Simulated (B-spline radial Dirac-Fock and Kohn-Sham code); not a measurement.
# The M5 (3d5/2) hole of einsteinium ions: width and yield against charge

Method: independent-particle radiative and Coulomb Auger rates from relativistic LDA hole-state orbitals, with Dirac-Fock energies. Computed with a radial B-spline solver. Tabulated ground configurations, configuration averages; single configurations, so decays that open only by mixing (as 1s 2s² with 1s 2p² in Be-like ions) are missing and such tiny yields are far too low.

```csv
ion,configuration,radiative (eV),non-radiative (eV),yield
Es,[Rn] 5f11 7s2,0.273,4.27,0.0601
Es⁺,[Rn] 5f11 7s1,0.273,4.27,0.0601
Es²⁺,[Rn] 5f11,0.273,4.27,0.0601
Es³⁺,[Rn] 5f10,0.273,4.27,0.0600
Es⁴⁺,[Rn] 5f9,0.272,4.26,0.0599
Es⁵⁺,[Rn] 5f8,0.271,4.26,0.0598
Es⁶⁺,[Rn] 5f7,0.270,4.25,0.0597
Es⁷⁺,[Rn] 5f6,0.268,4.24,0.0596
```
